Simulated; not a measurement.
Isolated molecules relaxed with PBE0-D4/def2-TZVP; ΔE leaves out vibrations. CCSD(T)/CBS adds triple-zeta CCSD(T) − MP2 to the extrapolated MP2 energy (def2 sets, frozen cores). Functionals use def2-TZVPP. B3LYP here is the variant with VWN-RPA as its local correlation; programs differ in this. Each species was taken in one conformer, which may not be the lowest.

Reaction (formal exchange of groups at the Si–N bond): `O[SiH](O)N[SiH](Cl)Cl` + `C[SiH](O)F` → `O[SiH](O)C[SiH](O)F` + `N[SiH](Cl)Cl`

```tsv
level	ΔE (kJ/mol)	difference from CCSD(T)/CBS
PBE-D4	34.7	-10.9
PBE0-D4	38.9	-6.7
B3LYP-D4	45.0	-0.6
ωB97X-V	41.7	-3.9
B2PLYP	46.9	1.3
PBE	35.6	-10.0
PBE0	39.5	-6.1
B3LYP	46.6	1.0
HF/def2-TZVPP	62.1	16.5
MP2/def2-TZVPP	46.2	0.6
CCSD/def2-TZVPP	47.9	2.3
HF/def2-QZVPP	63.8	18.2
MP2/def2-QZVPP	46.9	1.3
HF/CBS(def2)	64.0	18.4
MP2/CBS(def2)	46.4	0.8
CCSD/CBS(def2)	48.2	2.6
CCSD(T)/CBS	45.6	0
```

Largest T1 diagnostic among the species: 0.012.

In def2-TZVPP, CCSD(T) changes the Hartree–Fock value by −16.8 kJ/mol (the triples alone add −2.6 kJ/mol) and MP2 changes it by −15.9 kJ/mol. From PBE to PBE0 (25 % exact exchange), in def2-TZVPP and without D4, ΔE moves by +3.9 kJ/mol.

CCSD(T)/CBS has its own doubt, a few kJ/mol and more with outer-core shells, so smaller differences from it don't rank the levels.

Wall times of runs on species here (7 to 14 atoms): PBE-D4/def2-TZVPP single point (4 runs), 2.3 to 4.9 s each on 2 threads, plus one NVIDIA H100 GPU for 2 of the runs; PBE0-D4/def2-TZVP vibrational analysis (2 runs), 90 s to 1.8 min each on 2 threads. The processor was AMD EPYC 7R13 (where recorded). Some hosts and some GPUs were shared, so the times are rough. The program was a development build.
